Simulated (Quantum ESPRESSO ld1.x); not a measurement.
The numbers below are computed, except where a source is named.
Fm2+, 98 electrons, occupied as [Rn] 5f12.

Code: ld1.x of Quantum ESPRESSO 7.5. Model: non-relativistic Kohn-Sham, LDA (Slater exchange, Perdew-Zunger correlation), spin-unpolarised, spherical densities, point nucleus; relativity is left out, which matters for an element this heavy.

Energy parts (eV):
part                       energy
total                  -851063.78
kinetic                 850848.75
electron-nucleus      -2018996.46
Hartree                 330375.76
exchange-correlation    -13291.82

Orbitals (lengths in bohr, moments of r in powers of bohr; r(max) is where P^2 peaks):
orbital,occ.,eigenvalue (eV),r(max),<1/r>
1s,2,-119398,0.010,99.40
2s,2,-21069.7,0.054,23.66
2p,6,-20448.5,0.042,23.71
3s,2,-5459.62,0.146,9.385
3p,6,-5148.89,0.137,9.358
3d,10,-4566.36,0.106,9.321
4s,2,-1440.10,0.314,4.320
4p,6,-1292.24,0.309,4.251
4d,10,-1014.79,0.297,4.115
4f,14,-626.501,0.247,3.909
5s,2,-321.435,0.630,2.062
5p,6,-261.044,0.646,1.974
5d,10,-153.646,0.683,1.775
6s,2,-52.3608,1.37,0.8480
6p,6,-36.0715,1.50,0.7445
5f,12,-27.1281,0.795,1.297
6d,0,-14.0383,2.06,0.4973
7s,0,-12.7444,3.36,0.3362

The highest occupied level is 5f at -27.128 eV. For comparison, the ionisation energy in NIST's Atomic Spectra Database is 23.2 eV (semi-empirical). In exact Kohn-Sham theory the highest level is minus the ionisation energy, but local and semilocal functionals leave it too shallow, through self-interaction and a potential that decays too fast; potentials with the right tail come closer. Summed over all electrons, <r^2> = 54.67 bohr^2, which gives a Langevin (diamagnetic) susceptibility term of -43.3 x 10^-6 cm^3/mol.

Beside tabulated values, note that spin-unpolarised runs miss the spin-polarisation part of the exchange energy of open shells.

Run time: the run behind this took 0.68 s on one thread (processor not recorded).
